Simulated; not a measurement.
Values are calculated unless marked as measured or tabulated.
Ra XIII, 76 electrons, occupied as [Kr] 4d10 4f14 5s1 5p6 5d8 5f1 (not the ground configuration). Code: a radial shooting solver on a logarithmic mesh with Libxc functionals. Model: Dirac Kohn-Sham, BLYP, spin-unpolarised, spherical densities, point nucleus; open shells fill j = l - 1/2 first. Some entries of the table are withheld. Estimate them.

| orbital | occ. | eigenvalue (eV) | <1/r> (bohr^-1) | <r> (bohr) |
|---|---|---|---|---|
| 1s1/2 | 2 | -104237.2 | 113.8 | 0.01455 |
| 2s1/2 | 2 | -19299.87 | 28.50 | 0.06041 |
| 2p1/2 | 2 | -18587.52 | 28.40 | 0.04920 |
| 2p3/2 | 4 | -15509.49 | 21.65 | 0.05889 |
| 3s1/2 | 2 | -4934.470 | 10.41 | 0.1571 |
| 3p1/2 | 2 | -4611.992 | 10.30 | 0.1480 |
| 3p3/2 | 4 | -3911.096 | 8.525 | 0.1655 |
| 3d3/2 | 4 | -3393.641 | 8.428 | 0.1431 |
| 3d5/2 | 6 | -3248.323 | 8.054 | 0.1483 |
| 4s1/2 | 2 | -1357.479 | 4.449 | 0.3433 |
| 4p1/2 | 2 | -1214.353 | 4.337 | (1) |
| 4p3/2 | 4 | -1035.499 | 3.725 | (2) |
| 4d3/2 | 4 | -805.4936 | 3.541 | 0.3770 |
| 4d5/2 | 6 | -772.2144 | 3.410 | 0.3878 |
| 4f5/2 | 6 | -470.9687 | 3.126 | 0.3826 |
| 4f7/2 | 8 | -462.6481 | 3.077 | 0.3881 |
| 5s1/2 | 1 | -428.4477 | 1.968 | 0.7197 |
| 5p1/2 | 2 | -374.1189 | 1.862 | 0.7503 |
| 5p3/2 | 4 | -332.2273 | 1.647 | 0.8220 |
| 5d3/2 | 4 | -251.0685 | (3) | 0.9119 |
| 5d5/2 | 4 | -244.4687 | (4) | 0.9345 |
| 6s1/2 | 0 | -188.9283 | 0.9660 | 1.405 |
| 6p1/2 | 0 | -169.1551 | 0.9034 | 1.495 |
| 6p3/2 | 0 | -157.1988 | 0.8275 | 1.606 |
| 5f5/2 | 1 | -155.6377 | 1.084 | 1.179 |
| 5f7/2 | 0 | -154.5362 | 1.073 | 1.190 |

Answer. 
(1) 4p1/2 <r> (bohr): 0.3426
(2) 4p3/2 <r> (bohr): 0.3780
(3) 5d3/2 <1/r> (bohr^-1): 1.453
(4) 5d5/2 <1/r> (bohr^-1): 1.410

Timing: the calculation behind this needed 0.3 s of wall time on one thread (processor not recorded).
